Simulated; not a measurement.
V+, 22 electrons, occupied as [Ne] 3s2 3p4 3d4 4s2 (not the ground configuration). Method: non-relativistic Kohn-Sham, PBE, spin-polarised, spherical densities, point nucleus; open shells are filled with parallel spins first; computed with a radial shooting solver on a logarithmic mesh with Libxc functionals.

Radial electron density D(r) = 4 pi r^2 rho(r):

| r (bohr) | D(r) (e/bohr) | spin D(r) |
|---|---|---|
| 0.004239 | 1.522 | 0.0000514 |
| 0.005564 | 2.468 | 0.0000970 |
| 0.007245 | 3.873 | 0.000190 |
| 0.009433 | 5.938 | 0.000395 |
| 0.01228 | 8.834 | 0.000874 |
| 0.01612 | 12.76 | 0.00208 |
| 0.02099 | 17.33 | 0.00493 |
| 0.02734 | 22.03 | 0.0117 |
| 0.03588 | 25.86 | 0.0280 |
| 0.04672 | 27.27 | 0.0623 |
| 0.06084 | 25.75 | 0.130 |
| 0.07986 | 22.33 | 0.252 |
| 0.104 | 20.36 | 0.425 |
| 0.1354 | 22.46 | 0.612 |
| 0.1763 | 27.33 | 0.719 |
| 0.2314 | 29.21 | 0.682 |
| 0.3013 | 23.64 | 0.709 |
| 0.3924 | 14.42 | 1.35 |
| 0.515 | 9.371 | 3.06 |
| 0.6707 | 10.28 | 5.06 |
| 0.8733 | 10.86 | 5.74 |
| 1.146 | 7.697 | 4.42 |
| 1.493 | 3.888 | 2.43 |
| 1.944 | 1.900 | 1.01 |
| 2.531 | 1.202 | 0.298 |
| 3.322 | 0.6732 | 0.0222 |
| 4.325 | 0.2351 | -0.0215 |
| 5.632 | 0.04311 | -0.00846 |
| 7.393 | 0.003109 | -0.000953 |

D(r) has 3 maxima, at r = 0.0464, 0.219, 0.806 bohr, and minima at 0.105, 0.545 bohr, inside which lie 2.14, 10.63 electrons.

The run behind this took 0.13 s of wall time on one thread (processor not recorded).
